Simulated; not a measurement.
`B[O][AlH][NH2]` + `OC(F)Cl` → `BOC(F)Cl` + `[NH2][AlH][OH]`  (ligand exchange at a B–O bond)

Computed with an electronic-structure code on PBE0-D4/def2-TZVP structures; ΔE is electronic, products minus reactants. CCSD(T)/CBS is the MP2 limit (def2-TZVPP, def2-QZVPP) plus CCSD(T) − MP2 in def2-TZVPP, frozen cores. This one scheme is used for every species. Functionals use def2-TZVPP. HSE06 is defined as in plane-wave codes. Each species was taken in one conformer, which may not be the lowest.

| level | ΔE (kcal/mol) | difference from CCSD(T)/CBS |
| --- | --- | --- |
| r2SCAN-D4 | 5.4 | 1.4 |
| r2SCANh-D4 | 5.4 | 1.4 |
| r2SCAN0-D4 | 5.5 | 1.5 |
| BHLYP-D4 | 5.6 | 1.6 |
| CAM-B3LYP-D4 | 5.1 | 1.1 |
| B2PLYP | 4.9 | 0.9 |
| PBE-QIDH | 4.8 | 0.8 |
| revPBE | 5.4 | 1.4 |
| HSE06 | 5.3 | 1.3 |
| LC-ωPBE | 4.9 | 0.9 |
| MP2/def2-TZVPP | 3.8 | -0.2 |
| SCS-MP2/def2-TZVPP | 4.1 | 0.1 |
| CCSD/def2-TZVPP | 4.3 | 0.3 |
| HF/def2-QZVPP | 6.4 | 2.4 |
| HF/CBS(def2) | 6.4 | 2.4 |
| MP2/CBS(def2) | 3.8 | -0.2 |
| CCSD(T)/CBS | 4.0 | 0 |

Largest T1 diagnostic among the species: 0.013.

In def2-TZVPP, CCSD(T) changes the Hartree–Fock value by −2.5 kcal/mol (the triples alone add −0.3 kcal/mol) and MP2 changes it by −2.7 kcal/mol. Leaving LDA and LC-ωPBE aside and taking each functional with its dispersion term where it has one, the values, not all of them listed here, spread over 0.9 kcal/mol, from revPBE-D4 to BHLYP-D4.

CCSD(T)/CBS has its own doubt, a few kJ/mol and more with outer-core shells, so smaller differences from it don't rank the levels.

Wall times of runs on species here (6 to 9 atoms): revPBE-D4/def2-TZVPP single point (4 runs), 1.2 to 2.9 s each; CAM-B3LYP-D4/def2-TZVPP single point (4 runs), 1.9 to 4.5 s each; r2SCANh-D4/def2-TZVPP single point (4 runs), 3.1 to 7.5 s each; PBE0-D4/def2-TZVP vibrational analysis (4 runs), 47 s to 2.7 min each. They ran on 2 threads of Arm Neoverse V1 or Arm Neoverse V2 (where recorded). Some hosts were shared, so the times are rough. The program was a development build.
